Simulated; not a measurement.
Saddle point of C₂H₇BO, closed shell (C₂H₇BO ([CH3][B]([CH3])[OH]) → C₂H₅B ([CH2][B][CH3]) + H₂O (still joined by a long B–O bond); bonds formed: O2–H4; bonds broken: C3–H4; bonds weakened to dative contacts: B1–O2), PBE0-D4/def2-TZVP structure:

```xyz
11
angstrom
B 0.0476 -0.0058 -0.0621
O 0.4646 -1.2590 0.8257
C 1.0159 1.0078 0.3088
H 0.7900 -0.2289 1.2683
C -1.3405 -0.1224 -0.7503
H 1.2120 -1.7528 0.4668
H 0.8205 2.0699 0.2008
H 2.0583 0.7933 0.5484
H -2.1231 -0.4327 -0.0520
H -1.6402 0.8168 -1.2178
H -1.3052 -0.8863 -1.5364
```

Energies are electronic, without zero-point energy. Barriers and step energies count from the start structure reached by relaxing down the imaginary mode; all methods use the PBE0-D4 structures, on which another method's saddle can fall below an end. Computed with an electronic-structure code (basis: def2-TZVPP, with def2-QZVPP for the basis limit); correlated methods freeze the cores. B3LYP uses VWN-RPA correlation. Extrapolation: Hartree–Fock as exp(−7.88 √X), correlation as X^−2.97.

| method | barrier (eV) | step energy (eV) |
| --- | --- | --- |
| SPW92 | ? | 2.796 |
| PBE-D4 | 3.221 | 2.853 |
| BLYP-D4 | 3.360 | 2.871 |
| r2SCAN-D4 | 3.408 | 2.946 |
| B97M-V | 3.564 | 2.975 |
| PBE0-D4 | 3.434 | 2.951 |
| B3LYP-D4 | 3.520 | 2.951 |
| r2SCAN0-D4 | 3.539 | 3.001 |
| BHLYP-D4 | 3.774 | 3.064 |
| CAM-B3LYP-D4 | 3.585 | 3.003 |
| wB97X-V | 3.595 | 3.029 |
| wB97M-V | ? | 2.927 |
| B2PLYP | ? | 2.962 |
| PBE-QIDH | 3.563 | 3.005 |
| RPA on PBE | 3.520 | 2.907 |
| HF | 4.196 | 3.211 |
| MP2 | 3.494 | 2.938 |
| CCSD | 3.679 | 2.978 |
| CCSD(T) | 3.556 | 2.921 |

Task: Fill in the withheld barriers. (An estimate is asked for; the value comes from the calculation.)

Result: The calculation gives: SPW92 3.038; B2PLYP 3.548; wB97M-V 3.497 eV. Each is the energy of the saddle less that of the start structure, by the same method.

For comparison, the barrier by CCSD(T) at an estimated basis limit (MP2 extrapolated from triple and quadruple zeta, plus CCSD(T) − MP2 in triple zeta) is 3.553 eV.

The T1 diagnostic stays at or below 0.013.

Labels in which every atom is bracketed show which atoms are joined, not bond orders.

For scale, one of the runs: CCSD(T)/def2-TZVPP, 222 basis functions, launched by `dft run in.yaml --threads 4 --pin off --events-out ev --progress --plain --max-ram 9574MiB`. The run took 110 s on 4 CPU threads of an Intel Xeon (shared host), with 3.7 GiB of host memory at its peak.
